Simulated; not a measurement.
Reactions of C3H7N (`CC=CN`).

Isolated molecules relaxed with PBE0-D4/def2-TZVP; ΔE leaves out vibrations. CCSD(T)/CBS adds triple-zeta CCSD(T) − MP2 to the extrapolated MP2 energy (def2 sets, frozen cores). This one scheme is used for every species, atoms too. Double bonds are as drawn, so ΔE can hold a change between cis and trans. DFT in def2-TZVPP. B3LYP here is the variant with VWN-RPA as its local correlation; programs differ in this. Open shells (•) are unrestricted, without spin–orbit coupling. Spin–orbit coupling would lower the free atoms: a little for C. One conformer a species, not always the lowest.

```json
{"reaction": "`C/C=C/N` + NH₃ → `N/C=C\\N` + CH₄", "CCSD(T)/CBS(def2) (kJ/mol)": "?"}
{"reaction": "`C/C=C/N` + `[NH2][AlH2]` → `C/C=C\\[NH][AlH2]` + NH₃", "CCSD(T)/CBS(def2) (kJ/mol)": "-8"}
{"reaction": "`C/C=C/N` → `C1CNC1`", "CCSD(T)/CBS(def2) (kJ/mol)": "65"}
{"reaction": "`C/C=C/N` → `C/C=N/C`", "CCSD(T)/CBS(def2) (kJ/mol)": "8"}
{"reaction": "`C/C=C/N` → `NC1CC1`", "CCSD(T)/CBS(def2) (kJ/mol)": "44"}
{"reaction": "`C/C=C/N` → 3 C• + 7 H• + N•", "CCSD(T)/CBS(def2) (kJ/mol)": "4314"}
{"reaction": "`C/C=C/N` → `C=NCC`", "CCSD(T)/CBS(def2) (kJ/mol)": "?"}
{"reaction": "`C/C=C/N` + `[AlH2][SH]` → `C/C=C\\[S][AlH2]` + NH₃", "CCSD(T)/CBS(def2) (kJ/mol)": "?"}
{"reaction": "`C/C=C/N` → `CC(C)=N`", "CCSD(T)/CBS(def2) (kJ/mol)": "-30"}
{"reaction": "`C/C=C/N` → `C=CNC`", "CCSD(T)/CBS(def2) (kJ/mol)": "34"}
```

Fill in the missing values. (An estimate is asked.)

The program gave: `C/C=C/N` + NH₃ → `N/C=C\N` + CH₄: +13.5 kJ/mol; `C/C=C/N` → `C=NCC`: +24.5 kJ/mol; `C/C=C/N` + `[AlH2][SH]` → `C/C=C\[S][AlH2]` + NH₃: -7.6 kJ/mol.

Largest T1 diagnostic: 0.012, for `C/C=C\[S][AlH2]`.

Wall-clock times of runs on species here (4 to 13 atoms): PBE0-D4/def2-TZVPP single point (14 runs), 0.25 to 7 s each; PBE0-D4/def2-TZVP relaxation (14 runs), 0.85 to 42 s each; PBE0-D4/def2-TZVP vibrational analysis (12 runs), 1.7 s to 4.8 min each; CCSD(T)/def2-TZVPP single point (14 runs), 0.55 s to 3.9 min each. They ran on 2 to 4 threads of various AMD EPYC, Arm Neoverse and Intel Xeon processors (where recorded). Some hosts were shared, and the program was a development build.
